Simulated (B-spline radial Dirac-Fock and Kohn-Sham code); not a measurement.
## EELS cross sections of the Ts N7 (4f7/2) edge

System: neutral tennessine, [Rn] 5f14 6d10 7s2 7p5 (predicted ground configuration). Calculated with a B-spline atomic structure program, using the first Born approximation with generalised oscillator strengths from a Dirac-Hartree-Slater potential (longitudinal and transverse terms; continuum final states only, so no white lines or fine structure). The edge is taken at 1236.5 eV (orbital energy of the model).

Edge shape dσ/dE in barn per eV:

```csv
E − edge (eV),"60 kV, 50 mrad","200 kV, 50 mrad","200 kV, 100 mrad"
1,0.418,0.278,0.318
3,0.559,0.389,0.457
6,0.887,0.721,0.918
10,1.49,1.37,1.84
15,1.54,1.37,1.80
20,1.98,1.61,2.00
30,9.37,6.40,6.87
40,62.6,41.2,42.5
50,143,94.1,96.6
65,79.6,52.7,54.3
80,56.2,37.4,38.7
100,44.3,29.7,30.8
125,37.5,25.3,26.3
150,33.6,22.8,23.8
200,28.2,19.5,20.4
250,24.4,17.1,18.0
300,21.4,15.2,16.1
```

For the first setting the maximum lies 50 eV above the edge, a delayed edge: the centrifugal barrier keeps slow electrons of high angular momentum away from the core. The intensity 300 eV above the edge is 15 % of the maximum.
